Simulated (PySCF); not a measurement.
## Gas-phase XPS of Cu(py)(N(SiH3)2), computed

Species: Cu(py)(N(SiH3)2), C₅H₁₁CuN₂Si₂ (singlet state).
Structure used (PBE0-D3(BJ)/def2-SVP), in Å, numbered top down from 1:
```
atom  x, y, z in Å
Cu1   -0.0537    0.0080   -0.6697
N2    -0.0226   -0.0084    1.2385
C3     1.1394   -0.1129    1.9009
C4     1.2073   -0.1197    3.2884
C5     0.0275   -0.0128    4.0198
C6    -1.1785    0.0958    3.3320
C7    -1.1603    0.0935    1.9430
H8     2.0417   -0.1939    1.2909
H9     2.1767   -0.2070    3.7818
H10    0.0474   -0.0141    5.1119
H11   -2.1294    0.1811    3.8603
H12   -2.0840    0.1754    1.3658
N13   -0.0843    0.0129   -2.5114
Si14  -0.0261    1.5398   -3.2944
Si15  -0.0272   -1.5111   -3.2998
H16    1.2493    1.7937   -4.0552
H17   -0.1403    2.6522   -2.2892
H18   -1.1382    1.7477   -4.2883
H19   -1.1367   -1.7122   -4.2979
H20   -0.1449   -2.6273   -2.2993
H21    1.2502   -1.7648   -4.0577
```

Theory: delta-SCF UKS SCAN, pcX-2 on the ionised atom (unc-x2c-TZVPall on a metal), pcseg-1 elsewhere, spin-free X2C in PySCF. These are vertical core ionisation energies against the vacuum level, from separate self-consistent calculations with and without the core hole.

Q: What binding energy does each computed site have?

A: 
| atom(s) | environment | level | binding energy (eV) | 2p1/2 (eV) | count |
| --- | --- | --- | --- | --- | --- |
| Cu1 | copper bonded to 2 N | Cu 2p3/2 | 937.52 | 958.18 | 1 |
| N13 | nitrogen bonded to Cu and 2 Si | N 1s | 401.98 | – | 1 |
| Si14/Si15 | silicon bonded to N and 3 H | Si 2p3/2 | 105.68 | 106.30 | 2 |
| Si14/Si15 | silicon bonded to N and 3 H | Si 1s | 1845.58 | – | 2 |

Q: Express the binding energy of Si 2p3/2 of Si14/Si15 in atomic units and per mole.

A: 105.68 eV = 3.8837 Eh = 10197 kJ/mol.

Topologically equivalent atoms share the value of their first member; where this conformer doesn't relate them by symmetry, their own values could differ. The list is incomplete; no value stands for N 1s of N2 (atom 2) (hole states with ⟨S²⟩ of 1 or more are left out). 2p3/2 and 2p1/2 are the ΔSCF energy of one spin-free 2p hole plus the eigenvalues of a spin–orbit and ligand-field matrix of the shell. 2p1/2 minus 2p3/2 (ligand field included): Cu 20.66 eV, Si 0.62 eV. Satellites of the metal's 2p lines aren't described. No level of carbon is listed. Isolated species at its PBE0-D3(BJ)/def2-SVP geometry, gas phase. Metal 2p energies of this one-determinant scheme are less reliable than its 1s energies.

Run time: the PySCF run behind this (21 atoms in its input) needed 3.7 min of wall time on 2 threads of Intel Xeon 6975P-C, with a peak memory of 1.4 GiB. The host was shared with other jobs.
